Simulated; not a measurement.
## Nudged elastic band run: AlCl₂FH

Input:

```yaml
crystal:
  periodic: [false, false, false]
  atoms:
    - { symbol: Al, position_ang: [0.051249, 0.0, -0.132015] }
    - { symbol: H, position_ang: [-0.026334, 0.0, 2.126906] }
    - { symbol: Cl, position_ang: [1.876929, 0.0, -1.194846] }
    - { symbol: F, position_ang: [-1.420222, 0.0, -0.934736] }
    - { symbol: Cl, position_ang: [-0.01392, 0.0, 3.464691] }
magnetization:
  spin_polarized: true
  initial_magnetization: 1
basis:
  gaussian: { orbitals: def2-SVP }
hamiltonian:
  xc: pbe
  dispersion: d4
neb:
  order_check: false
  images: 5
  f_tol: 0.05
  max_iterations: 60
  final_atoms:
    - { symbol: Al, position_ang: [-0.06011059, 0.0, -0.13461976] }
    - { symbol: H, position_ang: [-0.20203049, 0.0, 2.14931601] }
    - { symbol: Cl, position_ang: [1.87734581, 0.0, -0.97185] }
    - { symbol: F, position_ang: [-1.42703535, 0.0, -1.10710348] }
    - { symbol: Cl, position_ang: [0.27953262, 0.0, 3.39425723] }
  initial_path:
    images:
      - { positions_ang: [[0.051249, 0.0, -0.132015], [-0.026334, 0.0, 2.126906], [1.876929, 0.0, -1.194846], [-1.420222, 0.0, -0.934736], [-0.01392, 0.0, 3.464691]] }
      - { positions_ang: [[0.03467591, 0.0, -0.088081], [-0.0184313, 0.0, 2.02119807], [1.89638087, 0.0, -1.16682272], [-1.43349011, 0.0, -0.90601429], [-0.01143337, 0.0, 3.46971994]] }
      - { positions_ang: [[0.01810283, 0.0, -0.044147], [-0.0105286, 0.0, 1.91549015], [1.91583274, 0.0, -1.13879944], [-1.44675823, 0.0, -0.87729259], [-0.00894674, 0.0, 3.47474888]] }
      - { positions_ang: [[0.00152974, 0.0, -0.00021301], [-0.0026259, 0.0, 1.80978222], [1.93528461, 0.0, -1.11077616], [-1.46002634, 0.0, -0.84857088], [-0.00646011, 0.0, 3.47977782]] }
      - { positions_ang: [[-0.01901704, 0.0, -0.04501526], [-0.0690941, 0.0, 1.92296015], [1.91597168, 0.0, -1.06446744], [-1.44902934, 0.0, -0.93474841], [0.0888708, 0.0, 3.45127096]] }
      - { positions_ang: [[-0.03956382, 0.0, -0.08981751], [-0.13556229, 0.0, 2.03613808], [1.89665874, 0.0, -1.01815872], [-1.43803235, 0.0, -1.02092595], [0.18420171, 0.0, 3.4227641]] }
      - { positions_ang: [[-0.06011059, 0.0, -0.13461976], [-0.20203049, 0.0, 2.14931601], [1.87734581, 0.0, -0.97185], [-1.42703535, 0.0, -1.10710348], [0.27953262, 0.0, 3.39425723]] }
```

Launched with:

```bash
$ dft run input.yaml --threads 2 --pin off --max-ram 3072MiB --backend cpu --events-out ev --progress --plain --runs-dir out
```

Output, in part (warnings, iteration lines, the closing report on the highest movable image, with atoms numbered from 0):

```
NEB end point (image 0): max|allowed force component| = 2.783e-2 eV/Å (the criterion of neb.relax_end_points is 1.000e-2)
NEB end point (image 6): max|allowed force component| = 1.361e-2 eV/Å (the criterion of neb.relax_end_points is 1.000e-2)
NEB iter   1: max|band force component| = 1.550e0 eV/Å  barrier→ = 0.4215 eV  barrier← = 0.4239 eV  Δτ_max = 0.1733 Å  (505 SCF iters)
NEB iter   2: max|band force component| = 1.637e0 eV/Å  barrier→ = 0.1965 eV  barrier← = 0.1988 eV  Δτ_max = 0.0869 Å  (152 SCF iters)
NEB iter   3: max|band force component| = 1.034e0 eV/Å  barrier→ = 0.1185 eV  barrier← = 0.1209 eV  Δτ_max = 0.0872 Å  (151 SCF iters)
NEB iter   4: max|band force component| = 6.009e-1 eV/Å  barrier→ = 0.0591 eV  barrier← = 0.0615 eV  Δτ_max = 0.0817 Å  (150 SCF iters)
NEB iter   5: max|band force component| = 2.727e-1 eV/Å  barrier→ = 0.0231 eV  barrier← = 0.0255 eV  CI = image 3  Δτ_max = 0.0529 Å  (146 SCF iters)
NEB iter   6: max|band force component| = 2.989e-1 eV/Å  barrier→ = 0.0138 eV  barrier← = 0.0162 eV  CI = image 3  Δτ_max = 0.1229 Å  (138 SCF iters)
NEB iter   7: max|band force component| = 2.932e-1 eV/Å  barrier→ = 0.0059 eV  barrier← = 0.0083 eV  CI = image 3  Δτ_max = 0.0488 Å  (145 SCF iters)
NEB iter   8: max|band force component| = 2.107e-1 eV/Å  barrier→ = -0.0003 eV  barrier← = 0.0020 eV  CI = image 1  Δτ_max = 0.0580 Å  (135 SCF iters)
NEB iter   9: max|band force component| = 2.232e-1 eV/Å  barrier→ = 0.0010 eV  barrier← = 0.0033 eV  CI = image 3  Δτ_max = 0.1061 Å  (136 SCF iters)
NEB iter  10: max|band force component| = 1.545e-1 eV/Å  barrier→ = -0.0004 eV  barrier← = 0.0020 eV  CI = image 1  Δτ_max = 0.1069 Å  (135 SCF iters)
NEB iter  11: max|band force component| = 1.018e-2 eV/Å  barrier→ = -0.0001 eV  barrier← = 0.0022 eV  CI = image 1  Δτ_max = 0.0000 Å  (289 SCF iters)
Total energy: -34349.40166035 eV, -1262.3172281570 hartree
Atom 0 at     0.036602     0.000000    -0.133852 Å, force     0.006753     0.000000     0.003504 eV/Å
Atom 1 at    -0.053833    -0.000000     2.129560 Å, force    -0.000387    -0.000000     0.008812 eV/Å
Atom 2 at     1.877587     0.000000    -1.167955 Å, force    -0.000391    -0.000000     0.001600 eV/Å
Atom 3 at    -1.421225     0.000000    -0.962123 Å, force    -0.007169    -0.000000    -0.005172 eV/Å
Atom 4 at     0.028570     0.000000     3.464370 Å, force     0.001193     0.000000    -0.008745 eV/Å
Dipole moment:     0.057466    -0.000000    -0.105599 e Å
```

The run converged. The highest image is an end point: on this band no image between the ends rises above it. A vibrational analysis next to that end finds imaginary modes (71i cm⁻¹), so it isn't a minimum.

Final band:

```json
{"image": "0", "path coordinate (Å)": "0.00", "energy (kcal/mol)": "0.0"}
{"image": "1", "path coordinate (Å)": "0.07", "energy (kcal/mol)": "0.0"}
{"image": "2", "path coordinate (Å)": "0.15", "energy (kcal/mol)": "0.0"}
{"image": "3", "path coordinate (Å)": "0.23", "energy (kcal/mol)": "0.0"}
{"image": "4", "path coordinate (Å)": "0.31", "energy (kcal/mol)": "0.0"}
{"image": "5", "path coordinate (Å)": "0.39", "energy (kcal/mol)": "0.0"}
{"image": "6", "path coordinate (Å)": "0.47", "energy (kcal/mol)": "-0.1"}
```

The run took 100 s on 2 threads of Arm Neoverse V1 (shared host), peak memory 0.15 GiB.
